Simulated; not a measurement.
CH8SeSi2, SMILES `[SiH3]C[SiH2][SeH]`. Charge 0, multiplicity 1.

```xyz
12

Si   -0.888    0.283    1.440
C     0.094   -0.884    0.344
Si    1.139   -0.031   -0.945
Se   -0.017    1.578   -2.081
H    -2.106    0.758    0.739
H    -1.302   -0.420    2.685
H    -0.056    1.456    1.820
H     0.764   -1.488    0.968
H    -0.596   -1.578   -0.146
H     2.241    0.729   -0.301
H     1.712   -1.017   -1.898
H    -0.984    0.615   -2.625
```

Task: List the harmonic frequencies (cm⁻¹, unscaled) at PBE0-D4/def2-TZVP. (Estimate.)

Result: the program gave: 55, 109, 126, 174, 230, 384, 460, 497, 565, 594, 670, 741, 771, 800, 848, 927, 939, 947, 954, 1016, 1068, 1387, 2213, 2216, 2222, 2235, 2242, 2438, 3050, 3107.

Task: Is this a minimum?

Result: Yes, all 30 modes are real.

Task: Give the ideal-gas thermochemistry at 298.15 K and 1 bar (rigid rotor, harmonic oscillator; point group C1, symmetry number 1).

Result: Zero-point energy 203.3 kJ/mol; H(298) − E = 226.9 kJ/mol; entropy 376.8 J/(mol·K), of which translation 171.8, rotation 119.2, vibration 85.8; G(298) − E = 114.5 kJ/mol. Modes under 100 cm⁻¹ are hindered rotations or soft bends, so the harmonic entropy is rough.

Wall times of runs on this molecule (12 atoms): PBE0-D4/def2-TZVP relaxation, 29 s; PBE0-D4/def2-TZVP vibrational analysis, 2.5 min. They ran on 4 threads of Intel Xeon Platinum 8581C. The hosts were shared, so the times are rough. The program was a development build.
